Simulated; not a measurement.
Species: the einsteinium ion Es54+. Configuration: [Kr] 4d9.

All-electron calculation, scalar-relativistic Kohn-Sham, PBEsol, spin-polarised, spherical densities, finite nucleus; open shells are filled with parallel spins first (spin-orbit coupling, left out, can overturn this in heavy ions); Fermi nuclear charge, rms radius 5.85 fm (estimated from 0.836 A^(1/3) + 0.57 fm). Program: a radial shooting solver on a logarithmic mesh with Libxc functionals.

Energy parts (hartree):
total: -31675.1146
kinetic: 38922.0137
electron-nucleus: -76595.5127
Hartree: 6413.6025
exchange-correlation: -415.2182

Orbitals (lengths in bohr, moments of r in powers of bohr; <r^-3> diverges for s and p1/2; r(90%) holds 90 % of the orbital's charge):
orbital  occ.  eigenvalue (hartree)  <r^-3>       <r^4>  r(90%)  <1/r>
1s up       1             -5208.629       -   1.313e-07  0.0228  140.8
1s down     1             -5208.628       -   1.313e-07  0.0228  140.8
2s up       1             -1085.204       -  0.00001729  0.0802  33.25
2s down     1             -1085.147       -  0.00001729  0.0802  33.25
2p up       3             -896.3050   65310  0.00001705  0.0799  26.56
2p down     3             -896.2547   65310  0.00001705  0.0799  26.56
3s up       1             -354.5782       -   0.0005871   0.193  12.26
3s down     1             -354.5463       -   0.0005868   0.193  12.26
3p up       3             -302.6714   16660   0.0007310   0.204  10.42
3p down     3             -302.6367   16660   0.0007306   0.204  10.42
3d up       5             -263.3413    1721   0.0005595   0.192  9.564
3d down     5             -263.2915    1721   0.0005593   0.192  9.564
4s up       1             -158.0800       -    0.009067   0.380  5.758
4s down     1             -157.9595       -    0.009070   0.380  5.757
4p up       3             -139.5591    5470     0.01189   0.407  5.061
4p down     3             -139.4414    5468     0.01190   0.407  5.060
4d up       5             -124.0323   556.1     0.01253   0.414  4.673
4d down     4             -123.9133   555.9     0.01254   0.414  4.672

The highest occupied level is 4d down at -3371.9 eV. For comparison, the ionisation energy in NIST's Atomic Spectra Database is 3370 eV (theoretical). In exact Kohn-Sham theory the highest level is minus the ionisation energy, but local and semilocal functionals leave it too shallow, through self-interaction and a potential that decays too fast; potentials with the right tail come closer. The electron density at the nucleus is 1.253e+07 e/bohr^3 (large components only). Spin moment in Bohr magnetons: 1. The density falls to 0.001 e/bohr^3 at r = 0.82 bohr. Summed over all electrons, <r^2> = 1.920 bohr^2, which gives a Langevin (diamagnetic) susceptibility term of -1.52 x 10^-6 cm^3/mol.

Time and hardware: the run behind this needed 0.19 s of wall time on one thread (processor not recorded).
